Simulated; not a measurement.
All-electron atom: Fr15+ in [Xe] 4f14 5d4.

All-electron calculation, scalar-relativistic Kohn-Sham, LB94 model potential, spin-polarised, spherical densities, finite nucleus; open shells are filled with parallel spins first (spin-orbit coupling, left out, can overturn this in heavy ions); Fermi nuclear charge, rms radius 5.6951 fm. Program: a radial shooting solver on a logarithmic mesh with Libxc functionals.

Energy parts (eV):
part                   energy
kinetic             758781.18
electron-nucleus  -1633511.77
Hartree             228190.64
(The LB94 potential has no energy functional, so no total or exchange-correlation energy is given.)

Orbitals (lengths in bohr, moments of r in powers of bohr; <r^-3> diverges for s and p1/2; r(90%) holds 90 % of the orbital's charge):
| orbital | occ. | eigenvalue (eV) | <r^2> | r(90%) | <r^-3> | <1/r> |
|---|---|---|---|---|---|---|
| 1s down | 1 | -101928.0 | 0.0003048 | 0.0272 | - | 111.5 |
| 1s up | 1 | -101928.0 | 0.0003048 | 0.0272 | - | 111.5 |
| 2s up | 1 | -18914.84 | 0.004584 | 0.0968 | - | 26.24 |
| 2s down | 1 | -18914.58 | 0.004584 | 0.0968 | - | 26.24 |
| 2p up | 3 | -16048.83 | 0.003990 | 0.0933 | 37820 | 22.55 |
| 2p down | 3 | -16048.65 | 0.003990 | 0.0932 | 37820 | 22.55 |
| 3s up | 1 | -4896.425 | 0.02937 | 0.235 | - | 9.705 |
| 3s down | 1 | -4896.131 | 0.02937 | 0.235 | - | 9.704 |
| 3p up | 3 | -4088.250 | 0.03087 | 0.244 | 8976 | 8.655 |
| 3p down | 3 | -4087.945 | 0.03087 | 0.244 | 8974 | 8.654 |
| 3d up | 5 | -3324.145 | 0.02560 | 0.229 | 1047 | 8.085 |
| 3d down | 5 | -3323.597 | 0.02561 | 0.229 | 1047 | 8.084 |
| 4s up | 1 | -1405.634 | 0.1380 | 0.500 | - | 4.207 |
| 4s down | 1 | -1404.885 | 0.1381 | 0.501 | - | 4.205 |
| 4p up | 3 | -1141.447 | 0.1589 | 0.540 | 2278 | 3.750 |
| 4p down | 3 | -1140.898 | 0.1591 | 0.541 | 2274 | 3.747 |
| 4d up | 5 | -854.0555 | 0.1744 | 0.576 | 240.2 | 3.393 |
| 4d down | 5 | -853.6815 | 0.1748 | 0.577 | 239.7 | 3.390 |
| 4f up | 7 | -541.8902 | 0.1801 | 0.610 | 52.50 | 3.053 |
| 4f down | 7 | -541.6958 | 0.1804 | 0.610 | 52.39 | 3.050 |
| 5s down | 1 | -503.0911 | 0.5855 | 1.02 | - | 1.921 |
| 5s up | 1 | -502.9166 | 0.5893 | 1.02 | - | 1.912 |
| 5p up | 3 | -419.4745 | 0.7250 | 1.14 | 554.4 | 1.681 |
| 5p down | 3 | -418.9700 | 0.7194 | 1.13 | 563.1 | 1.692 |
| 5d up | 4 | -324.4862 | 0.9413 | 1.31 | 51.13 | 1.440 |
| 5d down | 0 | -323.2725 | 0.9340 | 1.30 | 52.18 | 1.450 |

The highest occupied level is 5d up at -324.49 eV. The electron density at the nucleus is 4.463e+06 e/bohr^3 (large components only). For comparison, the ionisation energy in NIST's Atomic Spectra Database is 324 eV (theoretical). In exact Kohn-Sham theory the highest level is minus the ionisation energy, but local and semilocal functionals leave it too shallow, through self-interaction and a potential that decays too fast; potentials with the right tail come closer. Spin moment in Bohr magnetons: 4. The density falls to 0.001 e/bohr^3 at r = 2.01 bohr. Summed over all electrons, <r^2> = 15.31 bohr^2, which gives a Langevin (diamagnetic) susceptibility term of -12.1 x 10^-6 cm^3/mol. The spin density at the nucleus is -29.98 e/bohr^3 (1s 1.28, 2s -13.92, 3s 14.26, 4s 15.49, 5s -47.09).

Timing: the calculation behind this needed 0.38 s of wall time on one thread (processor not recorded).
